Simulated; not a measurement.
Ligand exchange: C3H8AlCl + C3H9N → C3H10AlN + C3H7Cl

Species: C3H8AlCl `C[CH](C)[AlH][Cl]`, singlet; C3H9N (isopropylamine) `CC(C)N`, singlet; C3H10AlN `C[CH](C)[AlH][NH2]`, singlet; C3H7Cl `CC(C)Cl`, singlet. The partners trade Cl for NH2: Al–Cl and C–NH2 bonds give way to Al–NH2 and C–Cl.

Shapes, held fixed at every level: PBE0-D4/def2-TZVP. Flexible molecules stand in one conformer, not always the lowest. Programs: an electronic-structure code. Electronic energies: no zero-point or thermal term.

| level | kind | ΔE (kJ/mol) | less CCSD(T)/CBS estimate |
| --- | --- | --- | --- |
| PBE-D4/def2-TZVPP | GGA | +54.3 | -2.8 |
| B3LYP-D4/def2-TZVPP | global hybrid | +54.3 | -2.8 |
| BHLYP-D4/def2-TZVPP | global hybrid | +60.6 | +3.5 |
| r2SCAN0-D4/def2-TZVPP | global hybrid | +60.6 | +3.5 |
| wB97X-V/def2-TZVPP | range-separated hybrid | +59.3 | +2.2 |
| MP2/def2-TZVPP | perturbation theory | +57.0 | -0.1 |
| CCSD(T)/CBS estimate | coupled cluster or CI | +57.1 | 0.0 |

The highest level, CCSD(T)/CBS estimate, gives ΔE = +57.1 kJ/mol; the levels span +54.3 to +60.6. The column of differences is taken from that level and isn't an error. No measured value is set beside it here. The CBS estimate extrapolates MP2 from def2-TZVPP and def2-QZVPP and adds CCSD(T) − MP2 in the triple-zeta set, cores frozen.

Time and hardware: 27 of the runs behind this (inputs of 11 to 15 atoms) took 2.1 s to 6.8 min of wall time each (median 7 s), on 2 to 4 threads of various AMD EPYC and Arm Neoverse processors (where recorded), plus one NVIDIA H100 GPU for 7 of the runs. Some hosts and some GPUs were shared with other jobs. The program was a development build.
